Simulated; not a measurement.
TiCp2(CO3) (C₁₁H₁₀O₃Ti). Total charge 0; singlet. Geometry r2SCAN-D4/def2-SVP.

```xyz
25

Ti    0.205    0.048   -0.178
C    -0.380    0.225    2.153
C     0.264    1.429    1.773
C     1.610    1.118    1.432
C     1.788   -0.276    1.571
C     0.550   -0.837    1.998
H    -1.416    0.127    2.477
H    -0.191    2.420    1.735
H     2.347    1.824    1.050
H     2.688   -0.834    1.318
H     0.357   -1.895    2.185
C    -1.844   -1.168   -0.108
C    -1.126   -1.637   -1.235
C    -1.006   -0.566   -2.158
C    -1.641    0.568   -1.601
C    -2.154    0.205   -0.327
H    -2.099   -1.752    0.777
H    -0.687   -2.628   -1.356
H    -0.446   -0.591   -3.092
H    -1.660    1.565   -2.043
H    -2.696    0.860    0.355
O     1.084    1.378   -1.270
C     1.953    0.465   -1.742
O     2.834    0.675   -2.534
O     1.666   -0.723   -1.179
```

The 6-31G sets use Cartesian d functions. B3LYP takes the VWN-RPA correlation. Single mean-field runs in def2-TZVP are fitted with def2-universal-jkfit.

Problem. Estimate the orbital energies around the gap (eV) with PBE-D4/def2-TZVP, r2SCANh-D4/def2-TZVP, B3LYP-D4/6-31G, r2SCAN0-D4/def2-TZVP, ωB97M-V/def2-TZVP.

Solution. 
```
orbital  PBE-D4/def2-TZVP  r2SCANh-D4/def2-TZVP  B3LYP-D4/6-31G  r2SCAN0-D4/def2-TZVP  ωB97M-V/def2-TZVP
 HOMO−5             -7.29                 -7.95           -8.21                 -8.72             -10.89
 HOMO−4             -7.22                 -7.93           -8.15                 -8.58             -10.68
 HOMO−3             -6.68                 -7.35           -7.49                 -8.00              -9.97
 HOMO−2             -6.29                 -7.01           -7.20                 -7.70              -9.75
 HOMO−1             -5.83                 -6.69           -6.95                 -7.58              -9.69
   HOMO             -5.79                 -6.39           -6.54                 -6.99              -8.89
   LUMO             -4.05                 -3.49           -3.17                 -2.84              -0.74
 LUMO+1             -2.39                 -1.94           -1.78                 -1.38               0.58
 LUMO+2             -2.27                 -1.87           -1.64                 -1.34               0.60
 LUMO+3             -1.93                 -1.54           -1.26                 -1.04               0.91
 LUMO+4             -1.86                 -1.40           -1.20                 -0.85               0.98
 LUMO+5             -0.51                  0.25            0.30                  0.64               1.26
```

Wall times with 25 atoms in the input: PBE-D4/def2-TZVP single point, 6.5 s; B3LYP-D4/6-31G single point, 7.5 s; r2SCAN0-D4/def2-TZVP single point, 9 s; r2SCANh-D4/def2-TZVP single point, 9.5 s; wB97M-V/def2-TZVP single point, 11 s. They ran on one NVIDIA H100 GPU, with 2 threads of AMD EPYC 7R13. Launch command: `dft run in.yaml --threads 2 --pin off --events-out ev --progress --plain --max-ram 32768MiB --backend cuda --devices 0, --max-vram 18GiB`. The times give a sense of scale, and aren't a controlled comparison. The hosts and some GPUs were shared, so the times are rough. The program was a development build.
